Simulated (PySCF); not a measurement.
Finite-field polarisability of Mg⁺ (magnesium, charge +1)

[Ne] 3s1, 2S determinant. Calculation: PySCF 2.14, in aug-cc-pCVDZ (6s5p3d, 36 functions); the non-relativistic Hamiltonian (point nucleus). Frozen: 1s2. Energy changes in a uniform field (μhartree):

```tsv
axis	F (au)	HF	MP2	CCSD	CCSD(T)
x	0.0023	-103.067	-99.930	-100.099	-100.047
x	0.0046	-412.176	-399.663	-400.337	-400.131
```

Q: Derive α along x at CCSD(T) from the two fields.

A: With ΔE = −αF²/2 − γF⁴/24, α = −(16 ΔE(F) − ΔE(2F))/(6F²) = 37.83 bohr³.

Q: And the mean polarisability at each level?

A: HF 38.97, MP2 37.78, CCSD 37.85, CCSD(T) 37.83 bohr³.

A double-zeta set is small for polarisabilities.
